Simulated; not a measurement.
A nudged elastic band was laid between two geometries of C₃H₈SSi (13 atoms, charge 0, multiplicity 1).

The calculation used an electronic-structure code, RKS CAM-B3LYP-D4/cc-pVDZ.

```
movable images  : 7
climbing image  : yes
spring          : 5.0 eV/Å²
optimiser       : quadratic models (default)
start path      : through a guess of the saddle point
force threshold : 0.05 eV/Å
iteration limit : 55
end points      : relaxed
```

Image 0:

```xyz
13
Properties=species:S:1:pos:R:3
C -1.484 -0.182 0.171
C -0.026 0.089 -0.144
C 0.680 -1.078 -0.806
Si 0.942 1.295 0.895
S 0.248 1.744 -1.056
H -1.973 0.679 0.648
H -1.570 -1.048 0.848
H -2.043 -0.418 -0.750
H 0.640 -1.964 -0.151
H 1.734 -0.857 -1.022
H 0.189 -1.340 -1.757
H 2.400 1.084 1.092
H 0.282 1.962 2.048
```

Image 8:

```xyz
13
Properties=species:S:1:pos:R:3
C -1.486 -0.183 0.157
C -0.024 0.074 -0.152
C 0.709 -1.141 -0.686
Si 0.909 1.385 0.787
S 0.252 1.638 -1.212
H -1.577 -0.982 0.910
H -2.023 -0.511 -0.749
H -1.992 0.713 0.540
H 0.665 -1.961 0.050
H 1.764 -0.927 -0.904
H 0.240 -1.500 -1.618
H 2.365 1.212 1.034
H 0.218 2.150 1.858
```

(1) What changes between the two ends?

(2) Give the energies along the band, and the barrier.

(3) What is the geometry of the highest image?

(4) What are the harmonic wavenumbers there?

Answers

(1) No bond is made or broken. The dihedral H6–C1–C2–S5 goes from -49 to -170°. The two ends are copies of one structure, up to a mirror image or an exchange of like atoms.

(2) It converged. The highest image is number 4 of 0 to 8, 0.156 eV above the ends, which have the same energy within 2 meV. A vibrational analysis at the climbing image gives one clearly imaginary mode, 242i cm⁻¹: a first-order saddle point.

```tsv
image	path coordinate (Å)	energy (eV)	dihedral H6–C1–C2–S5 (°)
0	0.00	0.000	-49
1	0.44	0.022	-64
2	0.88	0.077	-79
3	1.32	0.133	-94
4	1.77	0.156	-110
5	2.21	0.133	-125
6	2.66	0.077	-140
7	3.10	0.022	-155
8	3.55	0.000	-170
```

(3) 
```xyz
13
Properties=species:S:1:pos:R:3
C -1.503 -0.188 0.164
C -0.027 0.078 -0.155
C 0.715 -1.131 -0.697
Si 0.924 1.377 0.787
S 0.266 1.644 -1.208
H -1.742 -0.017 1.225
H -1.757 -1.234 -0.067
H -2.165 0.454 -0.432
H 0.678 -1.951 0.038
H 1.769 -0.908 -0.913
H 0.248 -1.492 -1.628
H 2.379 1.197 1.035
H 0.236 2.137 1.865
```

(4) 242i, 210, 264, 310, 319, 334, 487, 560, 566, 605, 639, 694, 951, 971, 982, 1018, 1096, 1201, 1222, 1397, 1409, 1462, 1467, 1474, 1475, 2239, 2257, 3041, 3058, 3110, 3127, 3145, 3152 cm⁻¹.

Time of the run: 3 min on 2 threads of Arm Neoverse V2, with other jobs on the host, peak memory 0.35 GiB.
